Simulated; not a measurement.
Ts I, 117 electrons, occupied as [Rn] 5f14 6d10 7s1 7p6 (a chosen configuration; the ground configuration is not known). All-electron calculation, Dirac Kohn-Sham, PBE, spin-unpolarised, spherical densities, finite nucleus; Fermi nuclear charge, rms radius 6.13 fm (estimated from 0.836 A^(1/3) + 0.57 fm). Program: a radial shooting solver on a logarithmic mesh with Libxc functionals.

Unscreened Slater integrals over Kohn-Sham orbitals (cm^-1). Large and small components are both included.

integral          value
F0(7p3/2,7p3/2)   65119
F2(7p3/2,7p3/2)   35056
F0(7p3/2,7p1/2)   74298
G2(7p3/2,7p1/2)   31114
F0(7p3/2,7s1/2)   77158
G1(7p3/2,7s1/2)   30456
F0(7p3/2,6d5/2)   80688
F2(7p3/2,6d5/2)   25892
G1(7p3/2,6d5/2)  9257.1
G3(7p3/2,6d5/2)  7911.1
F0(7p1/2,7p1/2)   91135
F0(7p1/2,7s1/2)   97472
G1(7p1/2,7s1/2)   65916
F0(7p1/2,6d5/2)  106390
G3(7p1/2,6d5/2)   24696
F0(7s1/2,7s1/2)  105710
F0(7s1/2,6d5/2)  118410
G2(7s1/2,6d5/2)   41278
F0(6d5/2,6d5/2)  142610
F2(6d5/2,6d5/2)   76879
F4(6d5/2,6d5/2)   52234

Timing: the calculation behind this needed 0.25 s (wall time) on one thread (processor not recorded).
